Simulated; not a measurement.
Reactions of `C[Si](N)(N)[SiH3]`.

Isolated molecules relaxed with PBE0-D4/def2-TZVP; ΔE leaves out vibrations. CBS: MP2 limit from def2 TZ/QZ plus the TZ coupled-cluster correction, frozen cores. This one scheme is used for every species. Functionals use def2-TZVPP. For Ga, Ge, Sc outer-core shells are correlated without core-valence functions, which leaves a few kJ/mol of doubt a bond. Scalar relativity is left out up to krypton. One conformer a species, not always the lowest. Close contacts that the SMILES don't draw, and that count in the energies: S···B 2.17 Å in `BC=S`; S···B 2.10 Å in `BC([SiH3])=S`.

```json
{"reaction": "`C[Si](N)(N)[SiH3]` + `OCCO` → `OCCO[SiH3]` + `C[SiH](N)N`", "B2PLYP (eV)": "-1.06", "HF/CBS(def2) (eV)": "-1.32"}
{"reaction": "`C[Si](N)(N)[SiH3]` + `N=C(N)O` → `N=C(N)O[SiH3]` + `C[SiH](N)N`", "B2PLYP (eV)": "-0.96", "HF/CBS(def2) (eV)": "-1.18"}
{"reaction": "`C[Si](N)(N)[SiH3]` + `CCSS` → `CCSS[SiH3]` + `C[SiH](N)N`", "B2PLYP (eV)": "-0.69", "HF/CBS(def2) (eV)": "-0.75"}
{"reaction": "`C[Si](N)(N)[SiH3]` + `CC(=N)O` → `C/C(O)=N\\[SiH3]` + `C[SiH](N)N`", "B2PLYP (eV)": "-0.60", "HF/CBS(def2) (eV)": "-0.75"}
{"reaction": "`C[Si](N)(N)[SiH3]` + `N#[C][Ga]([Cl])[Cl]` → `N[Si](N)([SiH3])Cl` + `[CH3][Ga]([Cl])[C]#N`", "B2PLYP (eV)": "-0.16", "HF/CBS(def2) (eV)": "-0.08"}
{"reaction": "`C[Si](N)(N)[SiH3]` + `[OH][Sc]([OH])[O][SiH3]` → `C[Si](N)(O)[SiH3]` + `[NH2][Sc]([OH])[O][SiH3]`", "B2PLYP (eV)": "0.22", "HF/CBS(def2) (eV)": "0.22"}
{"reaction": "`C[Si](N)(N)[SiH3]` + `BC=S` → `C[SiH](N)N` + `BC([SiH3])=S`", "B2PLYP (eV)": "-0.25", "HF/CBS(def2) (eV)": "-0.31"}
{"reaction": "`C[Si](N)(N)[SiH3]` + `[CH3][GaH][NH2]` → `C[NH][GaH][CH3]` + `N[SiH](N)[SiH3]`", "B2PLYP (eV)": "0.87", "HF/CBS(def2) (eV)": "0.83"}
{"reaction": "`C[Si](N)(N)[SiH3]` + `[SiH3]SS` → `[SiH3]SS[SiH3]` + `C[SiH](N)N`", "B2PLYP (eV)": "-0.71", "HF/CBS(def2) (eV)": "-0.78"}
{"reaction": "`C[Si](N)(N)[SiH3]` + `C[N](C)[GeH3]` → `C[Si](C)(N)N` + `C[N]([SiH3])[GeH3]`", "B2PLYP (eV)": "-1.40", "HF/CBS(def2) (eV)": "-1.52"}
```

(1) Give the CCSD(T)/CBS values in the same order. (An estimate is asked.)

Largest T1 diagnostic: 0.021, for `BC=S`.

## Answers

(1) The program gave: -1.00, -0.92, -0.69, -0.54, -0.20, 0.24, -0.23, 0.92, -0.72, -1.41 eV.

Wall times of runs on species here (5 to 15 atoms): PBE0-D4/def2-TZVPP single point (26 runs), 0.75 to 20 s each on 2 to 4 threads, plus one NVIDIA H100 GPU for 3 of the runs; PBE0-D4/def2-TZVP relaxation (26 runs), 7.5 s to 3 min each on 2 to 4 threads, plus one NVIDIA H100 GPU for 3 of the runs; CCSD(T)/def2-TZVPP single point (26 runs), 5.5 s to 8.2 min each on 2 to 4 threads, plus one NVIDIA H100 GPU for 4 of the runs; PBE0-D4/def2-TZVP vibrational analysis (20 runs), 20 s to 9.5 min each on 2 to 4 threads, plus one NVIDIA H100 GPU for one of the runs. They ran on various AMD EPYC, Arm Neoverse and Intel Xeon processors (where recorded). Some hosts and some GPUs were shared, and the program was a development build.
